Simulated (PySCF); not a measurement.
# Finite-field polarisability of Rn²⁺ (radon, charge +2)

[Xe] 4f14 5d10 6s2 6p4, high-spin 3P determinant. Computed with PySCF 2.14 in aug-cc-pVQZ-PP with ECP60MDF, with scalar relativity through the core potential. Frozen: 5s2 5p6 5d10. Energy changes in a uniform field (μhartree):

| axis | F (au) | HF | MP2 | CCSD | CCSD(T) |
| --- | --- | --- | --- | --- | --- |
| x | 0.0037 | -102.439 | -103.165 | -103.178 | -103.316 |
| x | 0.0074 | -409.810 | -412.715 | -412.766 | -413.318 |
| y | 0.0036 | -102.045 | -102.849 | -102.680 | -102.859 |
| y | 0.0072 | -408.260 | -411.480 | -410.806 | -411.522 |

By symmetry the remaining axis equals x.

Derive α along x at CCSD(T) from the two fields.

With ΔE = −αF²/2 − γF⁴/24, α = −(16 ΔE(F) − ΔE(2F))/(6F²) = 15.09 bohr³.

And the mean polarisability at each level?

The components xx, yy, zz at CCSD(T) are 15.09, 15.87, 15.09, the third axis being equal by symmetry to one of the two computed. Means: HF 15.23, MP2 15.34, CCSD 15.33, CCSD(T) 15.35 bohr³.

Spin-orbit coupling is strong in this species (close to jj coupling), so the high-spin LS determinant is a model state, not a physical level.
